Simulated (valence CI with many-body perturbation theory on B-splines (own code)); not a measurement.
**Forbidden lines of No51+**

Calculated by valence CI with perturbative core correlation (CI+MBPT): five valence electrons over a frozen Dirac-Fock core [Kr] 4d10, a basis of 7 s, 7 p, 7 d, 7 f, 4 g, 2 h functions for each j, with the one-electron correlation potential Σ1 (screened to all orders), the two-electron term Σ2, the three-electron term Σ3, Breit, model QED; selected single and double excitations, second order for the rest, scaled by the run's own slope (own B-spline code, finite nucleus).

The last digits are not significant, and no measured levels were compared; by estimate large intervals hold to a few tenths of a per cent, small ones and those within an open d or f shell to about a per cent. Among the levels kept, up to 910 cm⁻¹ of a level comes from second order outside the variational space, and about a tenth of that is noise between levels of different J, which matters for small intervals. Only levels of the ground parity were solved; by the run's estimate the other parity begins above the list, which can be wrong where configurations are misplaced.

Lines 1 to 50 of 120 in falling wavelength, among levels below 1124500 cm⁻¹, chosen from the decays that carry over 1 % of a level's rate. Wavelengths and rates use the calculated energies. S is in atomic units (e²a₀⁴ for E2 and M2, e²a₀⁶ for E3), for M1 in squared Bohr magnetons. Weak lines are less certain than strong ones. Lines between different terms over intervals too small for the method are left out, as are lines whose strength nearly cancels.

Levels are named by their leading jj configuration (3d3/2^4 stands for four electrons in 3d with j = 3/2), which in mixed levels can hold well under half, so a name can repeat and another be missing. Letters in brackets count levels of one name in rising energy.

```csv
λ vac (nm),Upper,Lower,Type,A (s⁻¹),S (a.u.)
7800,(4f5/2^3 4f7/2^2) J=21/2,(4f5/2^3 4f7/2^2) J=19/2,M1,1.77e-02,6.86e+00
1729,(4f5/2^4 4f7/2) J=13/2,(4f5/2^4 4f7/2) J=11/2 [a],M1,2.62e+00,7.03e+00
1029,(4f5/2^3 4f7/2^2) J=17/2 [b],(4f5/2^3 4f7/2^2) J=15/2 [b],M1,8.02e+00,5.83e+00
768.9,(4f5/2^4 4f7/2) J=11/2 [a],(4f5/2^4 4f7/2) J=9/2 [a],M1,3.80e+01,7.69e+00
589.2,(4f5/2^4 4f7/2) J=1/2,(4f5/2^4 4f7/2) J=3/2 [a],M1,2.30e+02,3.49e+00
469.6,(4f5/2^4 4f7/2) J=3/2 [b],(4f5/2^4 4f7/2) J=5/2 [b],M1,9.62e+01,1.48e+00
424.4,(4f5/2^4 4f7/2) J=9/2 [b],(4f5/2^4 4f7/2) J=7/2 [b],M1,2.33e+02,6.61e+00
393.8,(4f5/2^4 4f7/2) J=13/2,(4f5/2^4 4f7/2) J=15/2,M1,1.49e+02,4.72e+00
349.4,(4f5/2^4 4f7/2) J=11/2 [b],(4f5/2^4 4f7/2) J=9/2 [b],M1,2.51e+02,4.77e+00
329.6,(4f5/2^3 4f7/2^2) J=19/2,(4f5/2^3 4f7/2^2) J=17/2 [a],M1,3.84e+02,1.02e+01
267.2,(4f5/2^3 4f7/2^2) J=17/2 [b],(4f5/2^3 4f7/2^2) J=17/2 [a],M1,1.39e+01,1.77e-01
241.2,(4f5/2^4 4f7/2) J=5/2 [b],(4f5/2^4 4f7/2) J=7/2 [b],M1,6.96e+02,2.17e+00
234.7,(4f5/2^3 4f7/2^2) J=7/2 [b],(4f5/2^3 4f7/2^2) J=5/2 [a],M1,1.49e+03,5.71e+00
234.3,(4f5/2^4 4f7/2) J=9/2 [b],(4f5/2^4 4f7/2) J=11/2 [a],M1,3.00e+02,1.43e+00
193.6,(4f5/2^4 4f7/2) J=9/2 [a],(4f5/2^4 4f7/2) J=7/2 [a],M1,3.29e+03,8.85e+00
184.3,(4f5/2^3 4f7/2^2) J=17/2 [b],(4f5/2^3 4f7/2^2) J=15/2 [a],M1,1.26e+01,5.27e-02
179.6,(4f5/2^4 4f7/2) J=9/2 [b],(4f5/2^4 4f7/2) J=9/2 [a],M1,3.92e+02,8.41e-01
176.0,(4f5/2^3 4f7/2^2) J=13/2 [c],(4f5/2^3 4f7/2^2) J=11/2 [a],M1,1.54e+03,4.36e+00
153.5,(4f5/2^3 4f7/2^2) J=9/2 [c],(4f5/2^3 4f7/2^2) J=9/2 [a],M1,1.67e+03,2.24e+00
152.6,(4f5/2^4 4f7/2) J=11/2 [b],(4f5/2^4 4f7/2) J=13/2,M1,1.07e+03,1.69e+00
143.1,(4f5/2^3 4f7/2^2) J=5/2 [c],(4f5/2^3 4f7/2^2) J=3/2 [a],M1,3.75e+03,2.44e+00
140.5,(4f5/2^4 4f7/2) J=7/2 [b],(4f5/2^4 4f7/2) J=5/2 [a],M1,6.64e+03,5.46e+00
140.2,(4f5/2^4 4f7/2) J=11/2 [b],(4f5/2^4 4f7/2) J=11/2 [a],M1,4.38e+02,5.37e-01
119.4,(4f5/2^4 4f7/2) J=7/2 [b],(4f5/2^4 4f7/2) J=7/2 [a],M1,3.71e+03,1.87e+00
118.6,(4f5/2^4 4f7/2) J=11/2 [b],(4f5/2^4 4f7/2) J=9/2 [a],M1,4.64e+02,3.44e-01
116.8,(4f5/2^3 4f7/2^2) J=15/2 [c],(4f5/2^3 4f7/2^2) J=15/2 [a],M1,2.04e+03,1.93e+00
114.5,(4f5/2^3 4f7/2^2) J=9/2 [d],(4f5/2^3 4f7/2^2) J=9/2 [a],M1,2.48e+03,1.38e+00
107.6,(4f5/2^3 4f7/2^2) J=13/2 [a],(4f5/2^4 4f7/2) J=11/2 [b],M1,1.82e+03,1.18e+00
95.30,(4f5/2^4 4f7/2) J=5/2 [b],(4f5/2^4 4f7/2) J=3/2 [a],M1,4.87e+03,9.38e-01
93.16,(4f5/2^4 4f7/2) J=9/2 [b],(4f5/2^4 4f7/2) J=7/2 [a],M1,3.26e+03,9.76e-01
91.52,(4f5/2^4 4f7/2) J=3/2 [b],(4f5/2^4 4f7/2) J=1/2,M1,5.45e+02,6.19e-02
90.74,(4f5/2^4 4f7/2) J=7/2 [c],(4f5/2^4 4f7/2) J=5/2 [b],M1,4.21e+03,9.32e-01
88.77,(4f5/2^4 4f7/2) J=5/2 [b],(4f5/2^4 4f7/2) J=5/2 [a],M1,3.38e+03,5.26e-01
87.17,(4f5/2^3 4f7/2^2) J=11/2 [a],(4f5/2^4 4f7/2) J=9/2 [b],M1,4.38e+03,1.29e+00
83.26,(4f5/2^3 4f7/2^2) J=3/2 [b],(4f5/2^4 4f7/2) J=3/2 [b],M1,1.22e+04,1.04e+00
83.18,(4f5/2^3 4f7/2^2) J=9/2 [b],(4f5/2^4 4f7/2) J=11/2 [b],M1,6.11e+03,1.30e+00
81.12,(4f5/2^3 4f7/2^2) J=5/2 [b],(4f5/2^4 4f7/2) J=5/2 [b],M1,8.52e+03,1.01e+00
79.85,(4f5/2^4 4f7/2) J=5/2 [b],(4f5/2^4 4f7/2) J=7/2 [a],M1,2.87e+03,3.25e-01
79.22,(4f5/2^4 4f7/2) J=3/2 [b],(4f5/2^4 4f7/2) J=3/2 [a],M1,7.43e+02,5.47e-02
78.06,(4f5/2^4 4f7/2) J=7/2 [c],(4f5/2^4 4f7/2) J=9/2 [b],M1,3.57e+03,5.03e-01
74.66,(4f5/2^4 4f7/2) J=3/2 [b],(4f5/2^4 4f7/2) J=5/2 [a],M1,5.87e+02,3.62e-02
73.28,(4f5/2^3 4f7/2^2) J=11/2 [b],(4f5/2^4 4f7/2) J=11/2 [b],M1,1.20e+03,2.10e-01
71.63,(4f5/2^3 4f7/2^2) J=7/2 [a],(4f5/2^4 4f7/2) J=7/2 [b],M1,2.62e+04,2.85e+00
70.72,(4f5/2^3 4f7/2^2) J=3/2 [b],(4f5/2^4 4f7/2) J=5/2 [b],M1,2.08e+04,1.09e+00
69.18,(4f5/2^3 4f7/2^2) J=7/2 [b],(4f5/2^4 4f7/2) J=9/2 [b],M1,1.69e+03,1.66e-01
67.81,(4f5/2^3 4f7/2^2) J=15/2 [a],(4f5/2^4 4f7/2) J=13/2,M1,1.83e+04,3.39e+00
67.19,(4f5/2^3 4f7/2^2) J=9/2 [b],(4f5/2^4 4f7/2) J=9/2 [b],M1,5.20e+04,5.85e+00
67.08,(4f5/2^3 4f7/2^2) J=9/2 [a],(4f5/2^4 4f7/2) J=9/2 [a],M1,2.94e+04,3.29e+00
65.83,(4f5/2^3 4f7/2^2) J=11/2 [c],(4f5/2^4 4f7/2) J=11/2 [b],M1,8.72e+04,1.11e+01
65.74,(4f5/2^3 4f7/2^2) J=9/2 [d],(4f5/2^4 4f7/2) J=11/2 [b],M1,9.32e+03,9.82e-01
```

Run time: the run behind this took 5.3 min of wall time on one thread of Intel Xeon at 2.3 GHz. The host was shared with other jobs.
